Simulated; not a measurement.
Question: Isoelectronic series with 55 electrons, each ion in its NIST ground configuration. All-electron calculation, scalar-relativistic Kohn-Sham, BLYP, spin-polarised, spherical densities, point nucleus; open shells are filled with parallel spins first (spin-orbit coupling, left out, can overturn this in heavy ions). Program: a radial shooting solver on a logarithmic mesh with Libxc functionals. Total energies (hartree) and mean radii <r> (bohr) (* marks an orbital that is empty in some or all of the ions):

ion            configuration  E (hartree)  5p down*  5p up*  5s down*
Cs                  [Xe] 6s1   -7787.6318     2.090   2.096     1.738
La2+                [Xe] 5d1   -8493.4040     1.787   1.793     1.549
Pr4+                [Xe] 4f1   -9235.2788     1.614   1.609     1.429
Pm6+   [Kr] 4d10 4f3 5s2 5p4  -10012.8300     1.491   1.476     1.335
Eu8+   [Kr] 4d10 4f5 5s2 5p2  -10828.0835     1.387   1.369     1.254
Tb10+  [Kr] 4d10 4f6 5s2 5p1  -11681.6140     1.282   1.267     1.170
Ho12+      [Kr] 4d10 4f7 5s2  -12573.9012     1.194   1.181     1.097
Tm14+          [Kr] 4d10 4f9  -13503.4500     1.125   1.116     1.037
Lu16+          [Kr] 4d10 4f9  -14474.2265     1.049   1.041    0.9718
Ta18+          [Kr] 4d10 4f9  -15484.9024    0.9829  0.9766    0.9138
Re20+          [Kr] 4d10 4f9  -16536.1863    0.9253  0.9199    0.8623
Ir22+          [Kr] 4d10 4f9  -17628.8519    0.8742  0.8696    0.8162
Au24+          [Kr] 4d10 4f9  -18763.7411    0.8287  0.8247    0.7747
Tl26+          [Kr] 4d10 4f9  -19941.7696    0.7878  0.7842    0.7369
At30+          [Kr] 4d10 4f9  -22431.3164    0.7171  0.7143    0.6709
Fr32+          [Kr] 4d10 4f9  -23745.1022    0.6864  0.6839    0.6418
Ac34+          [Kr] 4d10 4f9  -25106.5844    0.6581  0.6559    0.6149
Pa36+          [Kr] 4d10 4f9  -26517.1822    0.6320  0.6300    0.5899
Np38+          [Kr] 4d10 4f9  -27978.4575    0.6079  0.6061    0.5666
Am40+          [Kr] 4d10 4f9  -29492.1360    0.5855  0.5838    0.5447
Bk42+          [Kr] 4d10 4f9  -31060.1335    0.5646  0.5631    0.5243
Es44+          [Kr] 4d10 4f9  -32684.5865    0.5451  0.5437    0.5050
Md46+          [Kr] 4d10 4f9  -34367.8923    0.5269  0.5256    0.4867

Estimate the row of Bi28+ ([Kr] 4d10 4f9).

Answer: E (hartree) -21163.9332; 5p down* 0.7508; 5p up* 0.7477; 5s down* 0.7025.

Cost: 24 timed runs behind this took 0.25 to 0.3 s of wall time each (median 0.27 s), on one thread (processor not recorded).
